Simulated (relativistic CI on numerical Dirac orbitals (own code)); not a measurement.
**Electric-dipole transitions in Mc⁹⁸⁺**

These numbers are calculated, not measured: Dirac-Coulomb-Breit CI, orbitals from a KLI potential per configuration, a model potential for QED, unscaled Slater integrals (own radial code, finite nucleus).

Configuration list (outside the closed core [Ne]): 3s²3p⁵, 3s²3p⁴3d, 3s3p⁶, 3s3p⁵3d, 3s3p⁴3d², 3p⁶3d, 3s²3p⁴4s, 3s²3p³3d4p, 3s²3p⁴4p, 3s3p⁴3d4s, 3s²3p⁴4d, 3s²3p⁴4f, 3p⁶4s, 3s3p⁵4s, 3p⁶4p, 3s3p⁵4p, 3s²3p⁴5s, 3s²3p³4s4p, 3p⁵3d4p, 3s3p⁵4d, 3s²3p⁴5p, 3s3p⁵4f, 3s²3p⁴5d, 3s²3p⁴5f, 3s²3p⁴5g, 3s3p⁴4s², 3s²3p⁴6s, 3s²3p⁴6p, 3s²3p³3d², 3s²3p²3d³, 3s3p³3d³, 3s²3p²3d²4s, 3s²3p²3d²4p, 3s²3p²3d²4d, 3p⁵3d², 3p⁴3d³, 3p⁴3d²4s, 3p⁴3d²4p, 3p⁴3d²4d, 3s²3p³3d4s, 3s3p³3d²4s, 3s²3p²3d4s², 3s²3p²3d4s4p, 3s²3p²3d4s4d, 3s²3p³4s², 3s3p³3d4s², 3s²3p²4s²4p, 3s²3p²4s²4d, 3p⁵3d4s, 3p⁴3d4s², 3p⁴3d4s4p, 3p⁴3d4s4d, 3s²3p³4p², 3s²3p²3d4p², 3s3p³3d4p², 3s²3p²4s4p², 3s²3p²4p³, 3s²3p²4p²4d. Double excitations out of closed p, d and f shells are left out; levels of such configurations are missing from the list, as are those of other unlisted configurations, and high levels can miss mixing partners. These lack a partner that the ground configuration has and come out too high: 3s²3p⁴4f, 3s3p⁵4p, 3s²3p⁴5s, 3s3p⁵4d, 3s²3p⁴5p.

| λ vac (Å) | Lower | Upper | A (s⁻¹) | log gf | S velocity/length |
| --- | --- | --- | --- | --- | --- |
| 3.1002 | 3s²3p³3d² ²G°7/2 [8] | 3s²3p²3d³ ²F5/2 [126] | 4.43e+14 | 0.58 | 0.95 |
| 3.1104 | 3s²3p³3d² ²G°9/2 [29] | 3s²3p²3d³ ²F7/2 [266] | 4.51e+14 | 0.72 | 0.94 |
| 3.1111 | 3s²3p³3d² ²H°11/2 [21] | 3s²3p²3d³ ²G9/2 [251] | 4.37e+14 | 0.80 | 0.95 |
| 3.1134 | 3s²3p⁴3d ²F7/2 [4] | 3s²3p³3d² ²D°5/2 [88] | 4.66e+14 | 0.61 | 0.98 |
| 3.1159 | 3s²3p⁴3d ²D3/2 [2] | 3s²3p³3d² ⁴P°1/2 [86] | 4.92e+14 | 0.16 | 1.00 |
| 3.1190 | 3s²3p⁴3d ⁴F9/2 [13] | 3s²3p³3d² ⁴D°7/2 [161] | 4.14e+14 | 0.68 | 0.98 |
| 3.1200 | 3s²3p⁴3d ⁴D5/2 [3] | 3s²3p³3d² ⁴D°3/2 [87] | 3.54e+14 | 0.32 | 0.99 |
| 3.1220 | 3s²3p⁴3d ²D3/2 [6] | 3s²3p³3d² ²D°3/2 [90] | 4.65e+14 | 0.43 | 1.01 |
| 3.1238 | 3s²3p³3d² ²G°9/2 [29] | 3s²3p²3d³ ²G9/2 [258] | 3.77e+14 | 0.74 | 0.98 |
| 3.1257 | 3s²3p⁴3d ²F7/2 [12] | 3s²3p³3d² ²D°5/2 [159] | 3.78e+14 | 0.52 | 0.99 |
| 3.1262 | 3s²3p³3d² ²H°11/2 [21] | 3s²3p²3d³ ²H11/2 [244] | 4.91e+14 | 0.94 | 0.99 |
| 3.1286 | 3s²3p⁵ ²P°3/2 [1] | 3s²3p⁴3d ²P1/2 [69] | 5.46e+14 | 0.20 | 1.01 |
| 3.1318 | 3s²3p⁴3d ²F7/2 [4] | 3s²3p³3d² ²F°7/2 [85] | 3.77e+14 | 0.65 | 1.01 |
| 3.1337 | 3s²3p⁴3d ⁴D5/2 [3] | 3s²3p³3d² ²D°5/2 [84] | 1.89e+14 | 0.22 | 0.99 |
| 3.1384 | 3s²3p⁴3d ⁴F9/2 [13] | 3s²3p³3d² ²G°9/2 [156] | 1.92e+14 | 0.45 | 1.01 |
| 3.1385 | 3s²3p⁴3d ²F7/2 [12] | 3s²3p³3d² ²F°7/2 [155] | 2.47e+14 | 0.47 | 1.01 |
| 3.1473 | 3s²3p⁵ ²P°3/2 [1] | 3s²3p⁴3d ²D3/2 [68] | 2.25e+14 | 0.13 | 1.01 |
| 3.1517 | 3s²3p⁴3d ⁴F9/2 [13] | 3s²3p³3d² ²H°11/2 [150] | 2.09e+14 | 0.57 | 1.02 |
| 3.1539 | 3s²3p⁵ ²P°3/2 [1] | 3s²3p⁴3d ²D5/2 [67] | 2.20e+14 | 0.29 | 1.02 |
| 3.1550 | 3s²3p³3d² ²G°7/2 [8] | 3s²3p²3d³ ²G7/2 [115] | 3.73e+14 | 0.65 | 1.00 |

Terms are leading LS components. Brackets give the number of a level in order of energy, since labels repeat. The list gives strong lines, with weight on those to low levels, among the lowest 400 of 10106 levels, so that lines to higher ones, which can be the strongest, are missing. Levels whose partners in the same complex of configurations lie outside the list can be far off, and so can their lines. Rates are taken at the computed energies, electric ones in the length gauge. A velocity-to-length ratio far from 1 marks an uncertain rate.

At this charge energies of transitions that change n are usually good to better than 1 %, and those within a shell (Δn = 0) to a few per cent.

LS names give the leading component of a level, which can be under half, so a name can repeat, a term be missing and a line seem to break the LS rules.

Timing: the run behind this took 15 s on one thread of Arm Neoverse V1. The host was shared with other jobs.
